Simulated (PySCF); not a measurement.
C7H12F (doublet state).
Geometry (GFN2-xTB, Å), atoms numbered from 1 in this order:
```
atom  x, y, z in Å
C1     2.299    0.263   -0.645
C2     1.214   -0.415    0.196
C3     0.112   -0.991   -0.611
C4    -1.224   -0.647   -0.075
C5    -1.947    0.364   -0.985
F6    -3.221    0.599   -0.525
C7    -0.914   -0.046    1.305
C8     0.490    0.544    1.156
H9     3.072    0.677   -0.001
H10    1.871    1.069   -1.237
H11    2.758   -0.454   -1.321
H12    1.705   -1.211    0.780
H13    0.266   -1.558   -1.508
H14   -1.887   -1.518   -0.002
H15   -2.044   -0.023   -2.004
H16   -1.432    1.329   -0.997
H17   -0.906   -0.841    2.052
H18   -1.652    0.697    1.603
H19    0.436    1.534    0.702
H20    1.000    0.639    2.114
```

The hyperfine couplings belong to this conformer and change with its torsions.

Identity: `C[C@@H]1[CH][C@H](CF)CC1` [radical].

Computed, not measured: UKS B3LYP, pcH-1 on C F H, non-relativistic, mean-field spin-orbit, GIAO in PySCF 2.14.0. The structure is a single GFN2-xTB conformer in the gas phase; no vibrational or solvent corrections. The geometry wasn't refined by DFT: couplings that depend on bond lengths, twists or pyramidal angles can differ widely from those at the functional's own minimum. No stability test was run, so a lower SCF solution isn't excluded.

Q: Break the g tensor into its mass correction, gauge correction and orbital-Zeeman/spin–orbit terms.

A: 
```tsv
Δg (ppm)	1	2	3
relativistic mass correction	-148	-148	-148
gauge correction	11	38	32
orbital Zeeman/spin–orbit	-112	476	566
total	-249	366	450
```

So g = 2.00207, 2.00269, 2.00277 and g_iso = 2.00251; the tensor is close to axial: the two nearest values differ by 12 % of g3 − g1. Axes: g2 points within 9° of the C2–C3 bond.

Q: At 9.606 GHz, how far is the centre of the isotropic spectrum from where a free electron (g = 2.002319) resonates?

A: B = hν/(g μB) with μB/h = 13.99624 MHz/mT gives 342.77 mT for the free electron and 342.73 mT at g_iso, 0.03 mT lower.

Q: What effective moment and Curie constant follow for a powder?

A: With the mean of g² = 4.0100 and S(S+1) = 0.75: μ_eff = √(⟨g²⟩S(S+1)) = 1.734 μB and χT = 0.12505·⟨g²⟩·S(S+1) = 0.376 cm³ K/mol (cgs; spin-Hamiltonian part alone).

Q: How much does each term add to the isotropic shift?

A: The orbital-Zeeman/spin–orbit term 310, the mass correction -148 and the gauge correction 27 ppm, for a total of 189 ppm. The orbital-Zeeman/spin–orbit term is the largest in size. The mass correction is the same along every axis, so the anisotropy comes from the other two: their spans along these axes are 27 (gauge) and 678 ppm (orbital Zeeman/spin–orbit).

Q: In a frozen sample, at which fields do the three g values resonate at 9.5, 34, 94 and 263 GHz (hyperfine left aside), and which band first spreads them over more than twice a line width of 0.3 mT?

A: 
```
band    GHz  B(g3) mT  B(g2) mT  B(g1) mT  spread mT
   X    9.5    338.91    338.92    339.03       0.12
   Q   34.0   1212.93   1212.98   1213.36       0.42
   W   94.0   3353.40   3353.54   3354.57       1.17
   J  263.0   9382.39   9382.78   9385.66       3.27
```

The spread grows in proportion to the frequency. W band is the first where it exceeds 0.6 mT.

Largest spin populations (Mulliken): C3 (+1.02), C4 (-0.08) and C2 (-0.08). No atom but C3 exceeds +0.15. The positive populations add up to 1.21 and the negative ones to -0.21, together 2S = 1. The angles at C3 add up to 359.9°, so it is planar; its axial dipolar tensor and the negative coupling of its proton fit spin in a p orbital normal to that plane.

The HOMO–LUMO gaps are 6.43 eV among the α and 7.01 eV among the β orbitals.

Time and hardware: the PySCF run behind this (20 atoms in its input) took 1.8 min on one thread of Arm Neoverse V1, with a peak memory of 1 GiB. The host was shared, so the time is rough.
